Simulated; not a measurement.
All-electron atom: No11+ in [Hg] 5f7 6p4 (not the ground configuration).

Method: scalar-relativistic Kohn-Sham, LDA (Slater exchange, Perdew-Wang correlation), spin-polarised, spherical densities, finite nucleus; open shells are filled with parallel spins first (spin-orbit coupling, left out, can overturn this in heavy ions); Fermi nuclear charge, rms radius 5.9 fm (estimated from 0.836 A^(1/3) + 0.57 fm); computed with a radial shooting solver on a logarithmic mesh with Libxc functionals.

Energy parts (hartree):
part                       energy
total                 -36489.4669
kinetic                45085.2885
electron-nucleus      -93722.3034
Hartree                12693.6983
exchange-correlation    -546.1503

Orbitals (lengths in bohr, moments of r in powers of bohr; r(90%) holds 90 % of the orbital's charge):
| orbital | occ. | eigenvalue (hartree) | r(90%) | <1/r> | <r> |
|---|---|---|---|---|---|
| 1s up | 1 | -5513.791 | 0.0218 | 149.7 | 0.01162 |
| 1s down | 1 | -5513.784 | 0.0218 | 149.7 | 0.01162 |
| 2s up | 1 | -1080.493 | 0.0766 | 35.36 | 0.04873 |
| 2s down | 1 | -1080.485 | 0.0766 | 35.36 | 0.04873 |
| 2p up | 3 | -862.1528 | 0.0770 | 27.62 | 0.04693 |
| 2p down | 3 | -862.1442 | 0.0770 | 27.62 | 0.04693 |
| 3s up | 1 | -287.1345 | 0.186 | 12.88 | 0.1262 |
| 3s down | 1 | -287.0767 | 0.186 | 12.88 | 0.1262 |
| 3p up | 3 | -227.9080 | 0.199 | 10.74 | 0.1329 |
| 3p down | 3 | -227.8469 | 0.199 | 10.75 | 0.1329 |
| 3d up | 5 | -184.4550 | 0.188 | 9.830 | 0.1216 |
| 3d down | 5 | -184.4041 | 0.188 | 9.831 | 0.1216 |
| 4s up | 1 | -82.81223 | 0.386 | 5.653 | 0.2703 |
| 4s down | 1 | -82.76733 | 0.386 | 5.652 | 0.2703 |
| 4p up | 3 | -63.53595 | 0.427 | 4.814 | 0.2960 |
| 4p down | 3 | -63.49309 | 0.426 | 4.814 | 0.2960 |
| 4d up | 5 | -46.98764 | 0.450 | 4.339 | 0.3056 |
| 4d down | 5 | -46.94043 | 0.450 | 4.340 | 0.3055 |
| 4f up | 7 | -30.48025 | 0.450 | 4.001 | 0.2942 |
| 4f down | 7 | -30.41790 | 0.450 | 4.002 | 0.2940 |
| 5s up | 1 | -24.96846 | 0.764 | 2.644 | 0.5430 |
| 5s down | 1 | -24.79675 | 0.762 | 2.652 | 0.5418 |
| 5p up | 3 | -18.66720 | 0.870 | 2.244 | 0.6149 |
| 5p down | 3 | -18.46330 | 0.868 | 2.251 | 0.6134 |
| 5d up | 5 | -12.83035 | 1.00 | 1.916 | 0.6967 |
| 5d down | 5 | -12.60509 | 1.00 | 1.923 | 0.6950 |
| 6s up | 1 | -9.00148 | 1.51 | 1.250 | 1.082 |
| 6s down | 1 | -8.77778 | 1.52 | 1.242 | 1.088 |
| 5f up | 7 | -7.30195 | 1.27 | 1.517 | 0.8483 |
| 6p up | 3 | -7.09678 | 1.75 | 1.053 | 1.255 |
| 5f down | 0 | -7.06548 | 1.27 | 1.518 | 0.8494 |
| 6p down | 1 | -6.90414 | 1.77 | 1.040 | 1.267 |

The highest occupied level is 6p down at -187.87 eV. The configuration is held as typed, so some empty levels lie below it. Spin moment in Bohr magnetons: 9. Summed over all electrons, <r^2> = 27.68 bohr^2, which gives a Langevin (diamagnetic) susceptibility term of -21.9 x 10^-6 cm^3/mol. The electron density at the nucleus is 1.629e+07 e/bohr^3 (large components only).

Timing: the run behind this took 0.24 s on one thread (processor not recorded).
